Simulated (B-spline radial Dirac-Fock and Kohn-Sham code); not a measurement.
Method: Dirac-Fock ΔSCF + Breit + QED. Computed with a radial finite-basis atomic code. The model has no electron correlation.

Question: An atom or ion in its tabulated ground configuration has these computed binding energies (the last is its least bound level). Which is it?

| level | binding energy (eV) |
| --- | --- |
| 1s | 149868.0 |
| 2s | 37041.2 |
| 2p | 32593.2 |

Answer: Es⁹¹⁺: Z = 99 with 8 electrons, [He] 2s2 2p4. The hydrogen-like estimate √(E/Ry) = 105.0 for the K level lies 6.0 above Z (screening lowers it, relativity raises it); the outermost level, at 32593.2 eV, fixes the charge.

Question: An atom or ion in its tabulated ground configuration has these computed binding energies (the last is its least bound level). Which is it?

```tsv
level	binding energy (eV)
L3	10035.9
M1	3080.5
M3	2587.3
M4	2191.7
N1	992.8
N4	667.0
N6,7	453.7
```

Answer: Hf¹⁸⁺: Z = 72 with 54 electrons, [Kr] 4d10 4f8.

Question: An atom or ion in its tabulated ground configuration has these computed binding energies (the last is its least bound level). Which is it?

| level | binding energy (eV) |
| --- | --- |
| 1s | 170480.5 |
| 2s | 38408.6 |
| 2p1/2 | 37412.3 |
| 2p3/2 | 29493.8 |
| 3p1/2 | 13544.7 |
| 3p3/2 | 11550.6 |
| 4s | 6949.6 |

Answer: Sg⁷⁷⁺: Z = 106 with 29 electrons, [Ar] 3d10 4s1. The hydrogen-like estimate √(E/Ry) = 111.9 for the K level lies 5.9 above Z (screening lowers it, relativity raises it); the outermost level, at 6949.6 eV, fixes the charge.

Question: An atom or ion in its tabulated ground configuration has these computed binding energies (the last is its least bound level). Which is it?

| level | binding energy (eV) |
| --- | --- |
| 1s | 35351.1 |
| 2s | 6225.2 |
| 2p3/2 | 5555.3 |
| 3p1/2 | 1724.8 |
| 3p3/2 | 1660.1 |
| 3d3/2 | 1413.6 |
| 4s | 817.8 |

Answer: Xe²⁴⁺: Z = 54 with 30 electrons, [Ar] 3d10 4s2. The hydrogen-like estimate √(E/Ry) = 51.0 for the K level lies 3.0 below Z (screening lowers it, relativity raises it); the outermost level, at 817.8 eV, fixes the charge.

Question: An atom or ion in its tabulated ground configuration has these computed binding energies (the last is its least bound level). Which is it?

| level | binding energy (eV) |
| --- | --- |
| 1s | 24863.2 |
| 2s | 4109.9 |
| 2p1/2 | 3833.3 |
| 2p3/2 | 3675.6 |
| 3p1/2 | 1035.4 |
| 3d3/2 | 815.8 |
| 3d5/2 | 810.1 |

Answer: Pd¹⁸⁺: Z = 46 with 28 electrons, [Ar] 3d10. The hydrogen-like estimate √(E/Ry) = 42.7 for the K level lies 3.3 below Z (screening lowers it, relativity raises it); the outermost level, at 810.1 eV, fixes the charge.
